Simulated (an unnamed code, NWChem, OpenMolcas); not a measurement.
# Ligand exchange: C3H8 + Al(CH3)(OH)2 → C2H6O + Al(CH3)2(OH)

Species: C3H8 (propane) `CCC`, singlet; Al(CH3)(OH)2, singlet; C2H6O (ethanol) `CCO`, singlet; Al(CH3)2(OH), singlet. The partners trade CH3 for OH: C–CH3 and Al–OH bonds give way to C–OH and Al–CH3.

Shapes, held fixed at every level: PBE0-D4/def2-TZVP. Flexible molecules stand in one conformer, not always the lowest. Programs: unnamed code, NWChem 7.3.0, OpenMolcas 26.06. A level may come from different programs for different species; with the same settings they agree closely. Electronic energies: no zero-point or thermal term.

```csv
level,kind,ΔE (kJ/mol)
HF/STO-3G,Hartree–Fock,+85.6
HF/3-21G,Hartree–Fock,+183.4
HF/def2-SVP,Hartree–Fock,+176.8
B3LYP/6-31G* (Cartesian functions),global hybrid,+168.7
PBE0/def2-SVP,global hybrid,+164.7
```

PBE0/def2-SVP gives ΔE = +164.7 kJ/mol; the levels span +85.6 to +183.4. The median of the levels is +168.7. No measured value is set beside it here. Rows in sets without polarisation functions are far from converged.

The unnamed code was a development build.
